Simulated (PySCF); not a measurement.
## `[S-][C@H]1[C@@H](CC#N)SC1`, [C$_{5}$H$_{6}$NS$_{2}$]-, charge -1

Geometry (Å), atoms numbered from 1 in this order:
```xyz
14

N     3.6454   -0.0255    0.6994
C     2.5253    0.2253    0.6385
C     1.1359    0.5220    0.5587
C     0.3304   -0.5844   -0.1175
S    -0.8194   -1.4528    1.0210
C    -1.9162   -0.3001    0.1161
C    -0.8577   -0.0362   -0.9602
S    -0.7327    1.6476   -1.5051
H     0.7477    0.7360    1.5583
H     0.9551    1.4217   -0.0765
H     0.9821   -1.2833   -0.6464
H    -2.1215    0.5798    0.7255
H    -2.8498   -0.7554   -0.2119
H    -1.0251   -0.6951   -1.8218
```

Total charge -1.

Computed, not measured: PySCF, TDDFT wB97X-D/aug-cc-pVDZ circular dichroism and optical rotation, one conformer, gas phase. Geometry: GFN2-xTB.

The molecule is flexible and this is one conformer; a measurement averages over conformers. For a gas-phase anion, states above the detachment energy (about 3.0 eV, taken as minus the energy of the highest occupied orbital) lie in the continuum and depend on the basis.

(1) Draw the ECD and absorption spectra from the lowest 16 states, each a Gaussian of half-width 0.3 eV at 1/e height.

Results:

(1) 
| E (eV) | λ (nm) | Δε (L mol⁻¹ cm⁻¹) | ε (L mol⁻¹ cm⁻¹) |
| --- | --- | --- | --- |
| 3.17 | 392 | -0.17 | 140 |
| 3.32 | 374 | -0.58 | 639 |
| 3.47 | 358 | -0.82 | 1890 |
| 3.62 | 343 | +0.59 | 3730 |
| 3.77 | 329 | +3.70 | 5190 |
| 3.92 | 317 | +5.27 | 5460 |
| 4.07 | 305 | +3.96 | 4880 |
| 4.22 | 294 | +3.07 | 4220 |
| 4.37 | 284 | +4.18 | 3890 |
| 4.52 | 275 | +4.28 | 4000 |
| 4.67 | 266 | +0.17 | 4650 |

Δε uses R in velocity form, ε uses f in length form. Only the states computed contribute, so the short-wavelength end is incomplete.

The sign of the CD band at 252 nm isn't settled: the length form gives the opposite one.

Timing: the PySCF run behind this (14 atoms in its input) took 2.5 min of wall time on one thread of Arm Neoverse V1, with a peak memory of 1.1 GiB. The host was shared with other jobs, which can slow a run.
